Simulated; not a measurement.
All-electron atom: U+ in [Rn] 5f(up 2.625, down 0.375) 7s2 (fractional occupations, a model configuration).

Calculated with a radial shooting solver on a logarithmic mesh with Libxc functionals: scalar-relativistic Kohn-Sham, r2SCAN, spin-polarised, spherical densities, finite nucleus; meta-GGA in the generalised Kohn-Sham scheme; Fermi nuclear charge, rms radius 5.8571 fm.

Energy parts (eV):
total: -760953.29
kinetic: 893725.19
electron-nucleus: -1924427.73
Hartree: 282589.05
exchange-correlation: -12839.80

Orbitals (lengths in bohr, moments of r in powers of bohr; r(90%) holds 90 % of the orbital's charge):
orbital	occ.	eigenvalue (eV)	<r^4>	r(90%)	<r^2>	<r>
1s up	1	-116058.3	1.962e-07	0.0253	0.0002620	0.01366
1s down	1	-116058.3	1.962e-07	0.0253	0.0002620	0.01366
2s up	1	-21743.89	0.00002686	0.0896	0.003912	0.05732
2s down	1	-21743.90	0.00002686	0.0896	0.003912	0.05732
2p up	3	-18075.45	0.00002444	0.0874	0.003497	0.05340
2p down	3	-18075.45	0.00002444	0.0874	0.003497	0.05340
3s up	1	-5510.771	0.0009454	0.217	0.02502	0.1478
3s down	1	-5510.492	0.0009453	0.217	0.02502	0.1478
3p up	3	-4488.527	0.001128	0.228	0.02684	0.1520
3p down	3	-4488.238	0.001128	0.228	0.02684	0.1520
3d up	5	-3596.688	0.0008734	0.214	0.02238	0.1384
3d down	5	-3596.471	0.0008733	0.214	0.02238	0.1384
4s up	1	-1418.551	0.01910	0.457	0.1156	0.3202
4s down	1	-1418.412	0.01910	0.458	0.1156	0.3202
4p up	3	-1083.343	0.02647	0.497	0.1347	0.3445
4p down	3	-1083.248	0.02648	0.497	0.1347	0.3446
4d up	5	-743.3445	0.03342	0.529	0.1473	0.3578
4d down	5	-743.2309	0.03341	0.529	0.1473	0.3578
4f up	7	-383.6048	0.03887	0.550	0.1474	0.3547
4f down	7	-383.3679	0.03880	0.549	0.1473	0.3547
5s up	1	-322.2763	0.3517	0.945	0.5009	0.6696
5s down	1	-321.4439	0.3496	0.943	0.4994	0.6687
5p up	3	-219.1725	0.5779	1.07	0.6358	0.7529
5p down	3	-217.9722	0.5737	1.07	0.6334	0.7514
5d up	5	-109.0716	1.200	1.29	0.8893	0.8848
5d down	5	-107.4900	1.195	1.29	0.8861	0.8830
5f up	2.625	-11.1579	14.70	2.33	2.568	1.442
5f down	0.375	-9.5019	17.84	2.42	2.737	1.478
6s up	1	-57.1053	8.395	2.09	2.422	1.473
6s down	1	-55.6146	8.664	2.11	2.455	1.482
6p up	3	-31.8413	19.73	2.59	3.637	1.799
6p down	3	-30.7485	20.71	2.62	3.713	1.816
7s up	1	-10.0609	336.7	5.29	15.28	3.703
7s down	1	-9.7944	366.6	5.40	15.93	3.780

The highest occupied level is 5f down at -9.502 eV. The electron density at the nucleus is 6.763e+06 e/bohr^3 (large components only). Summed over all electrons, <r^2> = 84.63 bohr^2, which gives a Langevin (diamagnetic) susceptibility term of -67 x 10^-6 cm^3/mol.

The run behind this took 0.43 s (wall time) on one thread (processor not recorded).
